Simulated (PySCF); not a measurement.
Identify the unknown among the candidates.

All candidates are C7H14GeO.

| technique | computed result |
| --- | --- |
| Polarisability | 119.8 au [B3LYP/def2-SVPD] |
| XPS | C1s 289.9, C1s 290.0, C1s 290.2, C1s 290.4, C1s 290.5, C1s 291.2, C1s 291.9, O1s 537.9 eV [ΔSCF SCAN, pcX-2 on the ionised atom, pcseg-1 elsewhere, spin-free X2C] |
| Triplet | lowest triplet excitation (Tamm–Dancoff): 4.26 eV [TDA B3LYP/def2-SVPD] |
| UV, first state | lowest singlet excitation: 5.62 eV (220 nm, f = 0.011) [TDDFT B3LYP/def2-SVPD] |
| Rotational structure | rotational constants A, B, C: 2.524, 0.722, 0.598 GHz [PBE0-D3(BJ)/def2-SVP] |
| 13C NMR | chemical shifts (computed TMS as zero) by class: 142.4 (1 C), 128.4 (1 C), 80.2 (1 C), 59.3 (1 C), 39.0 (1 C), 31.8 (1 C), 18.6 (1 C) ppm [GIAO KT2/pcSseg-1] |

Electronic properties: PySCF, gas phase, density fitting. Levels stand in brackets. The structure is a single PBE0-D3(BJ)/def2-SVP conformer in the gas phase; no vibrational or solvent corrections. Relativistic effects, spin–orbit coupling among them, are left out (core-ionisation runs apart) although an element past zinc is present. Each NMR value is the plain mean over a class of atoms that symmetry, rotation or inversion makes alike.

Question: Which candidate is it?
A. `C=C(C/C=C/CC)[O][GeH3]`
B. `C#[C][GeH2][O]C[C@@H](C)CC`
C. `CC(C)[O][GeH]1[CH2]C=C[CH2]1`
D. `[GeH3][O][C@@H]1CC[C@@H]2C[C@@H]2C1`
E. `CC[C@@H]1C=C[C@@H](OC)[GeH2]1`

Answer: E. It is `CC[C@@H]1C=C[C@@H](OC)[GeH2]1`. Numbering: `[CH3:1][CH2:2][C@@H:3]1[CH:4]=[CH:5][C@@H:6]([O:7][CH3:8])[GeH2:9]1`. 7 carbons fall into 7 classes; from least to most shielded: alkene CH carbon [C4] (142.4 ppm), alkene CH carbon [C5] (128.4 ppm), ring sp3 carbon bound to oxygen [C6] (80.2 ppm), methoxy carbon [C8] (59.3 ppm), ring sp3 carbon bound to germanium [C3] (39.0 ppm), chain CH2 carbon [C2] (31.8 ppm), methyl carbon [C1] (18.6 ppm). The core levels belong to: C1s 289.9 eV, alkene CH carbon [C5]; C1s 290.0 eV, sp3 carbon bound to germanium [C3]; C1s 290.2 eV, alkene CH carbon [C4]; C1s 290.4 eV, chain CH2 carbon [C2]; C1s 290.5 eV, methyl carbon [C1]; C1s 291.2 eV, sp3 carbon bound to oxygen [C6]; C1s 291.9 eV, methoxy carbon [C8]; O1s 537.9 eV, ether oxygen [O7]. No core level of Ge was computed. S1 is mainly HOMO→LUMO (weight 0.79); the largest Löwdin shares of the orbital it empties are 0.26 on the ether oxygen, 0.16 on an alkene CH carbon, 0.14 on an alkene CH carbon and 0.10 on the sp3 carbon bound to germanium, of the orbital it fills 0.30 on an alkene CH carbon, 0.25 on an alkene CH carbon, 0.06 on the sp3 carbon bound to oxygen and 0.05 on the sp3 carbon bound to germanium. The optimised geometry has point group C1 and is an asymmetric top. NMR values of atoms bound to Ge lack the spin–orbit term that these neighbours bring.

The others, at the same levels:
- `C=C(C/C=C/CC)[O][GeH3]` fails: its computed 13C shifts are 156.5 (1 C), 140.5 (1 C), 128.7 (1 C), 86.4 (1 C), 44.5 (1 C), 32.9 (1 C), 16.5 (1 C) ppm, lowest singlet excitation is 4.81 eV (258 nm, f = 0.003) (against 5.62 eV) and static isotropic polarisability is 124.9 au (against 119.8 au).
- `[GeH3][O][C@@H]1CC[C@@H]2C[C@@H]2C1` fails: its computed 13C shifts are 79.0 (1 C), 38.9 (1 C), 32.1 (1 C), 28.5 (1 C), 13.5 (1 C), 13.0 (1 C), 11.7 (1 C) ppm, core binding energies are C1s 290.2, C1s 290.2, C1s 290.3, C1s 290.3, C1s 290.3, C1s 290.4, C1s 291.6, O1s 537.2 eV and lowest singlet excitation is 6.14 eV (202 nm, f = 0.008) (against 5.62 eV).
- `CC(C)[O][GeH]1[CH2]C=C[CH2]1` fails: it has 4 carbon classes against 7; its computed 13C shifts are 130.2 (2 C), 71.2 (1 C), 26.5 (2 C), 20.7 (2 C) ppm, core binding energies are C1s 290.1 (×2), C1s 290.1 (×2), C1s 290.3 (×2), C1s 291.8, O1s 536.8 eV and lowest singlet excitation is 6.39 eV (194 nm, f = 0.004) (against 5.62 eV).
- `C#[C][GeH2][O]C[C@@H](C)CC` fails: its computed 13C shifts are 94.4 (1 C), 76.8 (1 C), 68.7 (1 C), 42.1 (1 C), 27.9 (1 C), 20.9 (1 C), 14.1 (1 C) ppm, lowest singlet excitation is 5.83 eV (213 nm, f = 0.002) (against 5.62 eV) and lowest triplet excitation (Tamm–Dancoff) is 4.96 eV (against 4.26 eV).

Each candidate is one conformer, not necessarily the lowest. Dipoles, sizes and rotational constants follow the conformer. The torsions of the flexible species, by atom-mapped SMILES:
- `[CH2:1]=[C:2]([CH2:3]/[CH:4]=[CH:5]/[CH2:6][CH3:7])[O:8][GeH3:9]`: C1–C2–C3–C4 113°, C2–C3–C4–C5 129°, C4–C5–C6–C7 -121°, C1–C2–O8–Ge9 -164°
- `[CH:1]#[C:2][GeH2:3][O:4][CH2:5][C@@H:6]([CH3:7])[CH2:8][CH3:9]`: C2–Ge3–O4–C5 54°, Ge3–O4–C5–C6 -164°, O4–C5–C6–C7 -65°, C5–C6–C8–C9 57°

The conformers of `CC[C@@H]1C=C[C@@H](OC)[GeH2]1`, `[GeH3][O][C@@H]1CC[C@@H]2C[C@@H]2C1` and `CC(C)[O][GeH]1[CH2]C=C[CH2]1` aren't listed.

Timing: 14 timed runs behind this (inputs of 23 atoms) took 66 s to 19 min of wall time each (median 4 min), on one thread of various Arm Neoverse processors. Among them: KT2/pcSseg-1 NMR shielding (5 runs), 66 s to 2.2 min each; PBE0-D3(BJ)/def2-SVP geometry optimisation, 9.3 min; TDDFT B3LYP/def2-SVPD (5 runs), 5.4 to 19 min each. This isn't a like-for-like benchmark. The hosts were shared, so the times are rough.
